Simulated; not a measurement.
All-electron atom: the protactinium ion Pa22+ in [Xe] 4f14 5d1.

Calculated with a radial shooting solver on a logarithmic mesh with Libxc functionals: scalar-relativistic Kohn-Sham, BLYP, spin-polarised, spherical densities, finite nucleus; open shells are filled with parallel spins first (spin-orbit coupling, left out, can overturn this in heavy ions); Fermi nuclear charge, rms radius 5.6995 fm.

Energy parts (eV):
| part | energy |
|---|---|
| total | -735137.26 |
| kinetic | 860447.27 |
| electron-nucleus | -1821728.54 |
| Hartree | 238232.54 |
| exchange-correlation | -12088.52 |

Orbitals (lengths in bohr, moments of r in powers of bohr; r(90%) holds 90 % of the orbital's charge):
orbital  occ.  eigenvalue (eV)       <r^4>      <r>  r(90%)
1s up       1        -113413.3   2.077e-07  0.01388  0.0257
1s down     1        -113413.3   2.077e-07  0.01388  0.0257
2s up       1        -21537.47  0.00002858  0.05826  0.0910
2s down     1        -21537.19  0.00002858  0.05826  0.0910
2p up       3        -18057.99  0.00002571  0.05411  0.0885
2p down     3        -18057.75  0.00002570  0.05411  0.0885
3s up       1        -5791.384    0.001007   0.1502   0.221
3s down     1        -5791.267    0.001007   0.1502   0.221
3p up       3        -4821.776    0.001189   0.1541   0.231
3p down     3        -4821.648    0.001189   0.1541   0.231
3d up       5        -3964.852   0.0009154   0.1401   0.217
3d down     5        -3964.646   0.0009154   0.1401   0.217
4s up       1        -1828.661     0.02021   0.3249   0.464
4s down     1        -1828.403     0.02021   0.3249   0.464
4p up       3        -1510.060     0.02768   0.3488   0.503
4p down     3        -1509.811     0.02766   0.3488   0.503
4d up       5        -1184.308     0.03427   0.3610   0.533
4d down     5        -1184.008     0.03422   0.3609   0.533
4f up       7        -837.8507     0.03775   0.3553   0.548
4f down     7        -837.5204     0.03762   0.3551   0.548
5s up       1        -754.2776      0.3045   0.6512   0.911
5s down     1        -752.7606      0.3035   0.6506   0.910
5p up       3        -646.7818      0.4413   0.7128    1.00
5p down     3        -645.0243      0.4405   0.7122   1.000
5d up       1        -528.2326      0.6649   0.7840    1.11
5d down     0        -526.3536      0.6655   0.7838    1.11
6s up       0        -412.6020       2.753    1.140    1.57
6s down     0        -411.4463       2.780    1.143    1.57
6p up       0        -367.1848       3.872    1.241    1.71
6p down     0        -366.3510       3.913    1.245    1.71

The highest occupied level is 5d up at -528.23 eV. The electron density at the nucleus is 6.301e+06 e/bohr^3 (large components only). Summed over all electrons, <r^2> = 10.13 bohr^2, which gives a Langevin (diamagnetic) susceptibility term of -8.02 x 10^-6 cm^3/mol. The density falls to 0.001 e/bohr^3 at r = 1.67 bohr. For comparison, the ionisation energy in NIST's Atomic Spectra Database is 546 eV (theoretical). In exact Kohn-Sham theory the highest level is minus the ionisation energy, but local and semilocal functionals leave it too shallow, through self-interaction and a potential that decays too fast; potentials with the right tail come closer. Spin moment in Bohr magnetons: 1.

Time and hardware: the run behind this took 0.26 s (wall time) on one thread (processor not recorded).
